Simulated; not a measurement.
**Nudged elastic band run: C3H7B2F**

input.yaml

```yaml
crystal:
  periodic: [false, false, false]
  atoms:
    - { symbol: B, position_ang: [-1.085749, 0.00758, -1.540198] }
    - { symbol: C, position_ang: [-0.919033, -0.610664, -0.093329] }
    - { symbol: C, position_ang: [0.185726, -0.177293, 0.594731] }
    - { symbol: B, position_ang: [0.611617, -0.585475, 1.991768] }
    - { symbol: C, position_ang: [0.969191, 0.827577, -0.277508] }
    - { symbol: F, position_ang: [0.213362, 0.939053, -1.548261] }
    - { symbol: H, position_ang: [-0.91407, -0.73167, -2.442996] }
    - { symbol: H, position_ang: [-1.979702, 0.763573, -1.681352] }
    - { symbol: H, position_ang: [-1.607403, -1.333617, 0.374587] }
    - { symbol: H, position_ang: [1.578315, -0.144643, 2.489188] }
    - { symbol: H, position_ang: [-0.046545, -1.350746, 2.587388] }
    - { symbol: H, position_ang: [1.994876, 0.495627, -0.569763] }
    - { symbol: H, position_ang: [1.019914, 1.865897, 0.130445] }
basis:
  gaussian: { orbitals: STO-3G }
hamiltonian:
  xc: b3lyp
neb:
  order_check: false
  images: 7
  f_tol: 0.05
  max_iterations: 60
  initial_path: idpp
  final_atoms:
    - { symbol: B, position_ang: [-1.8725449, -0.97766709, -0.80310776] }
    - { symbol: C, position_ang: [-0.5895172, -0.12774367, -0.92164096] }
    - { symbol: C, position_ang: [0.32669275, 0.06718554, 0.08759316] }
    - { symbol: B, position_ang: [0.15818607, -0.51661127, 1.51905093] }
    - { symbol: C, position_ang: [1.51770652, 1.06264955, -0.15079964] }
    - { symbol: F, position_ang: [1.4260575, 2.16566636, 0.72850871] }
    - { symbol: H, position_ang: [-2.00504511, -1.76054535, 0.0587851] }
    - { symbol: H, position_ang: [-2.73402474, -0.8429447, -1.58925305] }
    - { symbol: H, position_ang: [-0.41228847, 0.43114991, -1.85811738] }
    - { symbol: H, position_ang: [0.57024527, 0.08555222, 2.43980686] }
    - { symbol: H, position_ang: [-0.35727186, -1.55375917, 1.69925496] }
    - { symbol: H, position_ang: [1.50621305, 1.40988415, -1.21450633] }
    - { symbol: H, position_ang: [2.48609012, 0.52238253, 0.01912539] }
```

Command:

```bash
$ dft run input.yaml --threads 1 --pin off --max-ram 2048MiB --backend cpu --events-out ev --progress --plain --runs-dir out
```

Output, in part (warnings, iteration lines):

```
WARN: NEB end point (image 0): max|allowed force component| = 5.196e-2 eV/Å (the criterion of neb.relax_end_points is 1.000e-2). That is over neb.f_tol: it is no minimum, so the barrier can be far off. Relax it first
NEB end point (image 8): max|allowed force component| = 4.288e-2 eV/Å (the criterion of neb.relax_end_points is 1.000e-2)
NEB iter   1: max|band force component| = 5.013e0 eV/Å  barrier→ = 5.9621 eV  barrier← = 3.8984 eV  Δτ_max = 0.2000 Å  (231 SCF iters)
NEB iter   2: max|band force component| = 1.264e0 eV/Å  barrier→ = 4.4911 eV  barrier← = 2.4273 eV  Δτ_max = 0.1933 Å  (232 SCF iters)
NEB iter   3: max|band force component| = 1.117e0 eV/Å  barrier→ = 4.0699 eV  barrier← = 2.0061 eV  Δτ_max = 0.1987 Å  (193 SCF iters)
NEB iter   4: max|band force component| = 5.864e-1 eV/Å  barrier→ = 3.8984 eV  barrier← = 1.8346 eV  Δτ_max = 0.1989 Å  (192 SCF iters)
NEB iter   5: max|band force component| = 1.060e0 eV/Å  barrier→ = 3.8658 eV  barrier← = 1.8020 eV  CI = image 5  Δτ_max = 0.1993 Å  (190 SCF iters)
NEB iter   6: max|band force component| = 1.040e0 eV/Å  barrier→ = 3.9786 eV  barrier← = 1.9148 eV  CI = image 5  Δτ_max = 0.1985 Å  (189 SCF iters)
NEB iter   7: max|band force component| = 1.379e0 eV/Å  barrier→ = 4.4451 eV  barrier← = 2.3813 eV  CI = image 5  Δτ_max = 0.1951 Å  (194 SCF iters)
NEB iter   8: max|band force component| = 1.447e0 eV/Å  barrier→ = 4.3798 eV  barrier← = 2.3160 eV  CI = image 5  Δτ_max = 0.1996 Å  (195 SCF iters)
NEB iter   9: max|band force component| = 1.480e0 eV/Å  barrier→ = 4.3266 eV  barrier← = 2.2629 eV  CI = image 5  Δτ_max = 0.1997 Å  (192 SCF iters)
NEB iter  10: max|band force component| = 1.548e0 eV/Å  barrier→ = 4.1823 eV  barrier← = 2.1185 eV  CI = image 5  Δτ_max = 0.2000 Å  (191 SCF iters)
NEB iter  11: max|band force component| = 1.547e0 eV/Å  barrier→ = 4.0357 eV  barrier← = 1.9719 eV  CI = image 5  Δτ_max = 0.2000 Å  (188 SCF iters)
NEB iter  12: max|band force component| = 1.359e0 eV/Å  barrier→ = 3.9684 eV  barrier← = 1.9046 eV  CI = image 5  Δτ_max = 0.1999 Å  (190 SCF iters)
NEB iter  13: max|band force component| = 1.369e0 eV/Å  barrier→ = 4.3526 eV  barrier← = 2.2888 eV  CI = image 5  Δτ_max = 0.1984 Å  (194 SCF iters)
NEB iter  14: max|band force component| = 1.337e0 eV/Å  barrier→ = 4.2206 eV  barrier← = 2.1568 eV  CI = image 5  Δτ_max = 0.2000 Å  (191 SCF iters)
NEB iter  15: max|band force component| = 1.365e0 eV/Å  barrier→ = 4.1616 eV  barrier← = 2.0979 eV  CI = image 5  Δτ_max = 0.1992 Å  (188 SCF iters)
NEB iter  16: max|band force component| = 1.370e0 eV/Å  barrier→ = 4.0953 eV  barrier← = 2.0315 eV  CI = image 5  Δτ_max = 0.1993 Å  (188 SCF iters)
NEB iter  17: max|band force component| = 1.503e0 eV/Å  barrier→ = 4.0176 eV  barrier← = 1.9539 eV  CI = image 5  Δτ_max = 0.2000 Å  (191 SCF iters)
NEB iter  18: max|band force component| = 1.957e0 eV/Å  barrier→ = 3.8990 eV  barrier← = 1.8352 eV  CI = image 5  Δτ_max = 0.1990 Å  (201 SCF iters)
NEB iter  19: max|band force component| = 3.924e0 eV/Å  barrier→ = 3.9282 eV  barrier← = 1.8644 eV  CI = image 4  Δτ_max = 0.2000 Å  (194 SCF iters)
NEB iter  20: max|band force component| = 3.566e0 eV/Å  barrier→ = 3.8050 eV  barrier← = 1.7412 eV  CI = image 4  Δτ_max = 0.2000 Å  (186 SCF iters)
NEB iter  21: max|band force component| = 2.220e0 eV/Å  barrier→ = 3.8092 eV  barrier← = 1.7454 eV  CI = image 4  Δτ_max = 0.2000 Å  (190 SCF iters)
NEB iter  22: max|band force component| = 2.009e0 eV/Å  barrier→ = 4.2928 eV  barrier← = 2.2290 eV  CI = image 4  Δτ_max = 0.2000 Å  (206 SCF iters)
NEB iter  23: max|band force component| = 2.708e0 eV/Å  barrier→ = 5.1174 eV  barrier← = 3.0536 eV  CI = image 4  Δτ_max = 0.1928 Å  (200 SCF iters)
NEB iter  24: max|band force component| = 3.545e0 eV/Å  barrier→ = 5.6246 eV  barrier← = 3.5608 eV  CI = image 4  Δτ_max = 0.2000 Å  (198 SCF iters)
NEB iter  25: max|band force component| = 1.930e0 eV/Å  barrier→ = 5.1864 eV  barrier← = 3.1226 eV  CI = image 4  Δτ_max = 0.1016 Å  (217 SCF iters)
NEB iter  26: max|band force component| = 1.406e0 eV/Å  barrier→ = 4.9553 eV  barrier← = 2.8916 eV  CI = image 4  Δτ_max = 0.1002 Å  (193 SCF iters)
NEB iter  27: max|band force component| = 1.453e0 eV/Å  barrier→ = 4.8057 eV  barrier← = 2.7420 eV  CI = image 4  Δτ_max = 0.1006 Å  (191 SCF iters)
NEB iter  28: max|band force component| = 1.442e0 eV/Å  barrier→ = 4.7235 eV  barrier← = 2.6597 eV  CI = image 4  Δτ_max = 0.1001 Å  (195 SCF iters)
NEB iter  29: max|band force component| = 1.700e0 eV/Å  barrier→ = 4.8450 eV  barrier← = 2.7812 eV  CI = image 4  Δτ_max = 0.1002 Å  (191 SCF iters)
NEB iter  30: max|band force component| = 1.979e0 eV/Å  barrier→ = 4.9005 eV  barrier← = 2.8367 eV  CI = image 4  Δτ_max = 0.1976 Å  (187 SCF iters)
NEB iter  31: max|band force component| = 2.985e0 eV/Å  barrier→ = 5.7276 eV  barrier← = 3.6639 eV  CI = image 4  Δτ_max = 0.0998 Å  (193 SCF iters)
NEB iter  32: max|band force component| = 2.771e0 eV/Å  barrier→ = 5.7419 eV  barrier← = 3.6782 eV  CI = image 4  Δτ_max = 0.1994 Å  (201 SCF iters)
NEB iter  33: max|band force component| = 2.087e0 eV/Å  barrier→ = 4.8513 eV  barrier← = 2.7875 eV  CI = image 4  Δτ_max = 0.1001 Å  (231 SCF iters)
NEB iter  34: max|band force component| = 1.885e0 eV/Å  barrier→ = 4.7831 eV  barrier← = 2.7193 eV  CI = image 4  Δτ_max = 0.0999 Å  (193 SCF iters)
NEB iter  35: max|band force component| = 1.671e0 eV/Å  barrier→ = 4.7619 eV  barrier← = 2.6981 eV  CI = image 4  Δτ_max = 0.0998 Å  (184 SCF iters)
NEB iter  36: max|band force component| = 1.709e0 eV/Å  barrier→ = 4.7443 eV  barrier← = 2.6805 eV  CI = image 4  Δτ_max = 0.1994 Å  (195 SCF iters)
NEB iter  37: max|band force component| = 1.644e0 eV/Å  barrier→ = 4.9416 eV  barrier← = 2.8779 eV  CI = image 4  Δτ_max = 0.1991 Å  (192 SCF iters)
NEB iter  38: max|band force component| = 1.836e0 eV/Å  barrier→ = 5.3565 eV  barrier← = 3.2928 eV  CI = image 4  Δτ_max = 0.0996 Å  (195 SCF iters)
NEB iter  39: max|band force component| = 1.832e0 eV/Å  barrier→ = 5.2772 eV  barrier← = 3.2134 eV  CI = image 4  Δτ_max = 0.1994 Å  (190 SCF iters)
NEB iter  40: max|band force component| = 1.582e0 eV/Å  barrier→ = 5.1633 eV  barrier← = 3.0995 eV  CI = image 4  Δτ_max = 0.1993 Å  (191 SCF iters)
NEB iter  41: max|band force component| = 1.445e0 eV/Å  barrier→ = 5.0506 eV  barrier← = 2.9868 eV  CI = image 4  Δτ_max = 0.1995 Å  (194 SCF iters)
NEB iter  42: max|band force component| = 1.426e0 eV/Å  barrier→ = 4.9320 eV  barrier← = 2.8682 eV  CI = image 4  Δτ_max = 0.1995 Å  (193 SCF iters)
NEB iter  43: max|band force component| = 1.366e0 eV/Å  barrier→ = 4.8079 eV  barrier← = 2.7441 eV  CI = image 4  Δτ_max = 0.2000 Å  (200 SCF iters)
NEB iter  44: max|band force component| = 1.499e0 eV/Å  barrier→ = 4.8750 eV  barrier← = 2.8112 eV  CI = image 4  Δτ_max = 0.1992 Å  (198 SCF iters)
NEB iter  45: max|band force component| = 2.130e0 eV/Å  barrier→ = 5.3419 eV  barrier← = 3.2782 eV  CI = image 4  Δτ_max = 0.2000 Å  (195 SCF iters)
NEB iter  46: max|band force component| = 2.375e0 eV/Å  barrier→ = 5.6335 eV  barrier← = 3.5697 eV  CI = image 4  Δτ_max = 0.1984 Å  (191 SCF iters)
NEB iter  47: max|band force component| = 1.789e0 eV/Å  barrier→ = 5.7599 eV  barrier← = 3.6961 eV  CI = image 4  Δτ_max = 0.1994 Å  (189 SCF iters)
NEB iter  48: max|band force component| = 1.747e0 eV/Å  barrier→ = 6.0667 eV  barrier← = 4.0029 eV  CI = image 4  Δτ_max = 0.1992 Å  (192 SCF iters)
NEB iter  49: max|band force component| = 1.477e0 eV/Å  barrier→ = 6.3738 eV  barrier← = 4.3100 eV  CI = image 4  Δτ_max = 0.2000 Å  (195 SCF iters)
NEB iter  50: max|band force component| = 6.607e0 eV/Å  barrier→ = 4.7373 eV  barrier← = 2.6735 eV  CI = image 4  Δτ_max = 0.1002 Å  (225 SCF iters)
NEB iter  51: max|band force component| = 6.282e0 eV/Å  barrier→ = 4.6485 eV  barrier← = 2.5847 eV  CI = image 4  Δτ_max = 0.2000 Å  (189 SCF iters)
NEB iter  52: max|band force component| = 4.941e0 eV/Å  barrier→ = 4.6183 eV  barrier← = 2.5545 eV  CI = image 4  Δτ_max = 0.1942 Å  (191 SCF iters)
NEB iter  53: max|band force component| = 5.168e0 eV/Å  barrier→ = 4.1341 eV  barrier← = 2.0703 eV  CI = image 4  Δτ_max = 0.2000 Å  (196 SCF iters)
NEB iter  54: max|band force component| = 6.113e0 eV/Å  barrier→ = 4.0495 eV  barrier← = 1.9857 eV  CI = image 3  Δτ_max = 0.1990 Å  (190 SCF iters)
NEB iter  55: max|band force component| = 4.132e0 eV/Å  barrier→ = 4.0042 eV  barrier← = 1.9405 eV  CI = image 3  Δτ_max = 0.1987 Å  (186 SCF iters)
NEB iter  56: max|band force component| = 3.379e0 eV/Å  barrier→ = 4.1127 eV  barrier← = 2.0489 eV  CI = image 3  Δτ_max = 0.2000 Å  (190 SCF iters)
NEB iter  57: max|band force component| = 2.343e0 eV/Å  barrier→ = 4.4101 eV  barrier← = 2.3463 eV  CI = image 3  Δτ_max = 0.2000 Å  (187 SCF iters)
NEB iter  58: max|band force component| = 2.375e0 eV/Å  barrier→ = 4.5215 eV  barrier← = 2.4577 eV  CI = image 3  Δτ_max = 0.1993 Å  (193 SCF iters)
NEB iter  59: max|band force component| = 2.344e0 eV/Å  barrier→ = 4.7490 eV  barrier← = 2.6852 eV  CI = image 3  Δτ_max = 0.1986 Å  (186 SCF iters)
NEB iter  60: max|band force component| = 2.718e0 eV/Å  barrier→ = 5.1950 eV  barrier← = 3.1312 eV  CI = image 3  Δτ_max = 0.1989 Å  (198 SCF iters)
Error: NEB band did not converge after 60 iterations: max|band force component| = 2.72e0 eV/Å (threshold 5.0e-2); raise `neb.max_iterations` in a new run, which can start from the last band evaluated (`neb.initial_path`, with `crystal.atoms` and `neb.final_atoms` set to its first and last images), …
```

The run ended unconverged. The band didn't meet its force threshold, so its energies are provisional: the largest band force was still 2.72 eV/Å, and over the last iterations the top moved between 4.52 and 5.19 eV. Neighbouring images lie up to 3.8 Å apart, so the band is torn or far too coarse. The end points aren't both relaxed to the band's threshold either. Inner images lie below an end point, which means an intermediate or an end that isn't the lowest structure nearby. The orbitals stay closed-shell, which can raise the energy where a bond breaks towards radicals; this wasn't checked here. Limits of this set-up: minimal basis.

Final band (atoms are numbered from 1 in the order of the input):

```tsv
image	path coordinate (Å)	energy (eV)	B1–F6 (Å)	dihedral H9–C2–C3–C5 (°)
0	0.00	0.00	1.60	-180
1	1.78	0.83	1.75	171
2	3.56	2.69	3.19	158
3	5.34	5.19	3.58	99
4	7.91	2.47	4.27	22
5	11.50	2.16	4.40	-6
6	15.29	2.29	4.72	5
7	19.09	2.01	4.26	0
8	22.89	2.06	4.81	1
```

The run took 19 min on 1 thread of Arm Neoverse V1 (shared host), peak memory 0.1 GiB.
